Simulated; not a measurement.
The numbers below are computed, except where a source is named.
Question: Rg I, 111 electrons, occupied as [Rn] 5f14 6d10 7s1 (a chosen configuration; the ground configuration is not known). Level of theory: Dirac Kohn-Sham, exchange-only PBE, spin-unpolarised, spherical densities, finite nucleus; Fermi nuclear charge, rms radius 6.05 fm (estimated from 0.836 A^(1/3) + 0.57 fm) (a radial shooting solver on a logarithmic mesh with Libxc functionals). Some entries of the table are withheld. Estimate them.

orbital,occ.,eigenvalue (eV),<1/r> (bohr^-1)
1s1/2,2,-186712.8,181.6
2s1/2,2,-37754.60,48.51
2p1/2,2,-36794.20,49.16
2p3/2,4,-26495.07,28.44
3s1/2,2,-10078.60,17.03
3p1/2,2,(1),17.09
3p3/2,4,(2),11.58
3d3/2,4,-6366.597,11.48
3d5/2,6,-5937.097,10.64
4s1/2,2,-2854.223,7.246
4p1/2,2,-2621.026,7.177
4p3/2,4,-1916.508,5.302
4d3/2,4,-1551.678,5.135
4d5/2,6,-1436.731,4.836
4f5/2,6,(3),4.622
4f7/2,8,(4),4.510
5s1/2,2,(5),3.341
5p1/2,2,-622.1191,3.241
5p3/2,4,-422.2228,2.514
5d3/2,4,-270.5481,2.309
5d5/2,6,-242.0920,2.186
6s1/2,2,-123.7839,1.470
6p1/2,2,-87.1337,(6)
5f5/2,6,-64.4571,1.801
5f7/2,8,-58.6347,1.753
6p3/2,4,-47.1993,(7)
7s1/2,1,-7.5900,0.4911
6d3/2,4,(8),0.7409
6d5/2,6,(9),0.6690
7p1/2,0,-1.8405,0.3398

Answer: 
(1) 3p1/2 eigenvalue (eV): -9603.092
(2) 3p3/2 eigenvalue (eV): -7119.380
(3) 4f5/2 eigenvalue (eV): -957.6001
(4) 4f7/2 eigenvalue (eV): -923.9269
(5) 5s1/2 eigenvalue (eV): -725.9265
(6) 6p1/2 <1/r> (bohr^-1): 1.356
(7) 6p3/2 <1/r> (bohr^-1): 1.037
(8) 6d3/2 eigenvalue (eV): -7.2449
(9) 6d5/2 eigenvalue (eV): -4.5448

Timing: the calculation behind this took 0.24 s of wall time on one thread (processor not recorded).
